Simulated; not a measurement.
Values are calculated unless marked as measured or tabulated.
Species: the gold ion Au64+. Configuration: [Ne] 3s2 3p3 (the NIST ground configuration).

Code: a radial shooting solver on a logarithmic mesh with Libxc functionals. Model: Dirac Kohn-Sham, PBE, spin-unpolarised, spherical densities, point nucleus; open shells are shared between the two j in proportion to 2j + 1; speed of light set to 274.072 atomic units (2 times the physical value, a model run).

Energy parts (eV):
| part | energy |
|---|---|
| total | -364304.18 |
| kinetic | 377882.70 |
| electron-nucleus | -770858.78 |
| Hartree | 33034.30 |
| exchange-correlation | -4362.39 |

Orbitals (lengths in bohr, moments of r in powers of bohr):
| orbital | occ. | eigenvalue (eV) | <r> | <r^2> | <r^4> | small-component weight |
|---|---|---|---|---|---|---|
| 1s1/2 | 2 | -79973.50 | 0.01862 | 0.0004667 | 5.589e-07 | 2.09e-02 |
| 2s1/2 | 2 | -17658.07 | 0.07733 | 0.007024 | 0.00008263 | 4.79e-03 |
| 2p1/2 | 2 | -17228.57 | 0.06493 | 0.005123 | 0.00005079 | 4.78e-03 |
| 2p3/2 | 4 | -16834.32 | 0.06686 | 0.005401 | 0.00005571 | 4.67e-03 |
| 3s1/2 | 2 | -7239.888 | 0.1831 | 0.03814 | 0.002108 | 1.91e-03 |
| 3p1/2 | 1 | -7077.331 | 0.1723 | 0.03427 | 0.001770 | 1.89e-03 |
| 3p3/2 | 2 | -6972.823 | 0.1751 | 0.03536 | 0.001878 | 1.86e-03 |

The highest occupied level is 3p3/2 at -6972.8 eV. The density falls to 0.001 e/bohr^3 at r = 0.54 bohr.

Run time: the calculation behind this took 0.05 s on one thread (processor not recorded).
